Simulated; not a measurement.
Ionisation ladder of molybdenum, from Mo I to Mo V. Each ion is in the ground configuration listed by NIST, and IE = E(next ion) - E(this ion). Calculated with a radial shooting solver on a logarithmic mesh with Libxc functionals: non-relativistic Kohn-Sham, r2SCAN, spin-unpolarised, spherical densities, point nucleus; meta-GGA in the generalised Kohn-Sham scheme; relativity is left out, which matters for an element this heavy.

| species | configuration | IE, Delta-SCF (eV) | -e(HOMO) (eV) | HOMO | IE, NIST (eV) | kind | error (eV) |
|---|---|---|---|---|---|---|---|
| Mo I | [Kr] 4d5 5s1 | 6.252 | 3.730 | 5s | 7.092 | exp. | -0.840 |
| Mo II | [Kr] 4d5 | 15.527 | 10.419 | 4d | 16.2 | semi-emp. | -0.633 |
| Mo III | [Kr] 4d4 | 26.896 | 20.945 | 4d | 27.1 | semi-emp. | -0.234 |
| Mo IV | [Kr] 4d3 | 39.680 | 33.079 | 4d | 40.3 | semi-emp. | -0.650 |
| Mo V | [Kr] 4d2 | 53.604 | 46.469 | 4d | 54.42 | semi-emp. | -0.813 |

Reference values: NIST Atomic Spectra Database (exp. = measured, semi-emp. = semi-empirical, theory = theoretical value adopted there). Errors are taken from the NIST values before rounding. The ionisation energy per charge of the ion left behind rises most, in proportion, at Mo II ([Kr] 4d5), from 6.252 to 7.764 eV. Against the entries that are not theoretical the mean signed error is -3.9 % and the largest -11.8 %. Relativity is left out here, which matters for elements this heavy. Spin polarisation and multiplet splitting are left out, so open shells lie too high by an amount that depends on their filling.

Beside tabulated values, note that spin-unpolarised runs miss the spin-polarisation part of the exchange energy of open shells.

Cost: 6 timed runs behind this needed 0.1 to 5.2 s of wall time each (median 0.11 s), on one thread (processor not recorded).
